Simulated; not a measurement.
The numbers below are computed, except where a source is named.
Species: Ra+. Configuration: [Rn] 7s1 (the NIST ground configuration). Level of theory: scalar-relativistic Kohn-Sham, PBEsol, spin-polarised, spherical densities, point nucleus; open shells are filled with parallel spins first (spin-orbit coupling, left out, can overturn this in heavy ions); hard spherical wall at 2.5 bohr (a radial shooting solver on a logarithmic mesh with Libxc functionals).

Unscreened Slater integrals over Kohn-Sham orbitals (cm^-1). They are taken over the spin-up orbitals. Empty in this configuration: 6d.

integral    value
F0(7s,7s)  128160
F0(7s,6p)  126570
G1(7s,6p)   17090
F0(7s,6s)  129820
G0(7s,6s)   12243
F0(7s,5d)  150220
G2(7s,5d)   19125
F0(7s,6d)  126320
G2(7s,6d)   24861
F0(6p,6p)  127750
F2(6p,6p)   73477
F0(6p,6s)  130740
G1(6p,6s)   88412
F0(6p,5d)  145770
F2(6p,5d)   60631
G1(6p,5d)   22503
G3(6p,5d)   21878
F0(6p,6d)  126540
F2(6p,6d)   68717
G1(6p,6d)   78043
G3(6p,6d)   52500
F0(6s,6s)  134450
F0(6s,5d)  151640
G2(6s,5d)   33006
F0(6s,6d)  129130
G2(6s,6d)   50303
F0(5d,5d)  194450
F2(5d,5d)  103120
F4(5d,5d)   69734
F0(5d,6d)  146380
F2(5d,6d)   59219
F4(5d,6d)   33991
G0(5d,6d)   15216
G2(5d,6d)   21880
G4(5d,6d)   19554
F0(6d,6d)  126230
F2(6d,6d)   67006
F4(6d,6d)   48103

Cost: the run behind this needed 0.24 s on one thread (processor not recorded).
